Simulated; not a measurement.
**Which is lower?**

The two ends of one reaction step of CH$_{6}$ClFSi, closed shell (PBE0-D4/def2-TZVP).

A:

```csv
atom,x (Å),y (Å),z (Å)
Si1,-0.9934,0.3593,-0.3519
F2,2.6375,0.3445,-0.6970
H3,-0.9985,-0.0112,-1.7855
H4,-2.3590,0.7335,0.0841
C5,-0.2243,-0.9397,0.7193
H6,2.0193,1.0284,-0.5663
Cl7,0.1304,2.1139,-0.2119
H8,-0.8049,-1.8641,0.6511
H9,0.7980,-1.1440,0.3949
H10,-0.2052,-0.6206,1.7632
```

B:

| atom | x (Å) | y (Å) | z (Å) |
| --- | --- | --- | --- |
| Si1 | -0.6125 | -0.2399 | -0.9706 |
| F2 | 0.3255 | 1.0552 | -1.2256 |
| H3 | -0.2731 | -1.2175 | -2.0328 |
| H4 | -2.0137 | 0.2201 | -1.1257 |
| C5 | -0.2718 | -0.8959 | 0.7248 |
| H6 | 1.4367 | 1.9344 | 0.1487 |
| Cl7 | 2.0237 | 2.2567 | 1.2471 |
| H8 | -0.8997 | -1.7706 | 0.9170 |
| H9 | 0.7729 | -1.1970 | 0.8284 |
| H10 | -0.4879 | -0.1457 | 1.4885 |

Program: an electronic-structure code. Basis: def2-TZVPP. Cores are frozen in the correlated methods. B3LYP uses VWN-RPA correlation.

Question: Which structure is lower at CCSD(T), and by how much? (Judge from chemistry; the value comes from the calculation.)

Answer: By the calculation: B, by 8.26 kcal/mol (electronic energy, against the other). By their contacts, A is a complex of CH₅ClSi ([CH3][SiH2][Cl]) + HF and B is a complex of CH₅FSi ([CH3][SiH2][F]) + HCl.

All methods give the same order:

| method | E(B) − E(A) (kcal/mol) |
| --- | --- |
| SPW92 | -5.08 |
| PBE-D4 | -5.18 |
| BLYP-D4 | -7.86 |
| r2SCAN-D4 | -7.34 |
| B97M-V | -8.69 |
| PBE0-D4 | -5.50 |
| B3LYP-D4 | -8.08 |
| r2SCAN0-D4 | -7.06 |
| BHLYP-D4 | -8.83 |
| CAM-B3LYP-D4 | -9.32 |
| wB97X-V | -7.71 |
| wB97M-V | -7.35 |
| B2PLYP | -8.64 |
| PBE-QIDH | -6.44 |
| RPA on PBE | -9.36 |
| HF | -11.33 |
| MP2 | -7.16 |
| CCSD | -8.89 |
| CCSD(T) | -8.26 |

The T1 diagnostic stays at or below 0.010.

Labels in which every atom is bracketed show which atoms are joined, not bond orders.

For scale, one of the runs: CCSD(T)/def2-TZVPP, 230 basis functions, launched by `dft run in.yaml --threads 4 --pin off --events-out ev --progress --plain --max-ram 9574MiB`. Time: 97 s of wall clock on 4 CPU threads of an Intel Xeon; the host was shared. Peak host memory: 3.8 GiB.
